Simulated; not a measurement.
Reactions of BrFGaH (`[F][GaH][Br]`).

Program: an electronic-structure code. Geometries: PBE0-D4/def2-TZVP. ΔE: electronic, gas phase. CCSD(T)/CBS adds triple-zeta CCSD(T) − MP2 to the extrapolated MP2 energy (def2 sets, frozen cores). This one scheme is used for every species, atoms too. Functionals use def2-TZVPP. No spin–orbit coupling; open shells (•) take unrestricted orbitals. Spin–orbit coupling would lower the free atoms: a little for Cl, F. For Br, Ga, Se outer-core shells are correlated without core-valence functions, so the limit isn't a true one: a few kJ/mol of doubt a bond, and 10 to 20 or more in all where bonds break to atoms. Scalar relativity is left out up to krypton. One conformer a species, not always the lowest.

```
                                                       reaction  CCSD(T)/CBS(def2) (kcal/mol)
              `[F][GaH][Br]` + `C[SeH]` → `C[Se][GaH][F]` + HBr                           4.5
                      `[F][GaH][Br]` + H• → `[F][Ga][Br]`• + H₂                             ?
                     `[F][GaH][Br]` + F• → `[F][Ga][Br]`• + H–F                         -57.7
                       `[F][GaH][Br]` + H₂ → `[GaH2][Br]` + H–F                          15.9
                    `[F][GaH][Br]` + Cl• → `[F][Ga][Br]`• + HCl                         -22.9
               `[F][GaH][Br]` + `[CH3]`• → `[F][Ga][Br]`• + CH₄                         -28.1
                `[F][GaH][Br]` + `[OH]`• → `[F][Ga][Br]`• + H₂O                         -41.8
`[F][GaH][Br]` + `C=[CH][GaH2]` → `C=[C]([GaH2])[GaH][F]` + HBr                             ?
```

(1) Fill in the missing values. (Best estimate.)

Largest T1 diagnostic: 0.014, for `[F][Ga][Br]`•.

## Answers

(1) Computed: `[F][GaH][Br]` + H• → `[F][Ga][Br]`• + H₂: -25.3 kcal/mol; `[F][GaH][Br]` + `C=[CH][GaH2]` → `C=[C]([GaH2])[GaH][F]` + HBr: +28.5 kcal/mol.

Wall times of runs on species here (2 to 10 atoms): PBE0-D4/def2-TZVPP single point (15 runs), 0.05 to 6.5 s each on 2 to 4 threads; PBE0-D4/def2-TZVP vibrational analysis (15 runs), 0.15 s to 2.2 min each on 2 to 4 threads, plus one NVIDIA H100 GPU for one of the runs. They ran on AMD EPYC 7R13 or Arm Neoverse V2 (where recorded). Some hosts and some GPUs were shared, so the times are rough. The program was a development build.
